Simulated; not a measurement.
The numbers below are computed, except where a source is named.
Exchange energies: the exact (Fock) value of the Kohn-Sham orbitals and density-functional approximations, as 100 (|E| - |E exact|)/|E exact|, negative where the magnitude is too small. Species: Ra35+ [Kr] 4d10 4f7; Og [Rn] 5f14 6d10 7s2 7p6. Level of theory: non-relativistic Kohn-Sham, exchange-only B88, spin-polarised, spherical densities, point nucleus (a radial shooting solver on a logarithmic mesh with Libxc functionals). Every spin shell is full or empty, so the densities are truly spherical. Functionals are evaluated on that one density, not self-consistently.

| functional | Ra35+ | Og |
|---|---|---|
| exact (hartree) | -354.012 | -645.709 |
| LDA | -4.20 | -3.22 |
| PBE | -0.50 | -0.36 |
| PW86 | -0.51 | -0.54 |
| WC | -0.84 | -0.56 |
| B86b | -0.15 | -0.07 |
| G96 | +0.34 | +0.45 |
| EV93 | -0.46 | -0.64 |
| SCAN | -0.06 | -0.09 |
| r2SCAN | -0.28 | -0.30 |

Of two timed runs behind this, the shorter took 0.13 s of wall time and the longer 0.24 s, on one thread (processor not recorded).
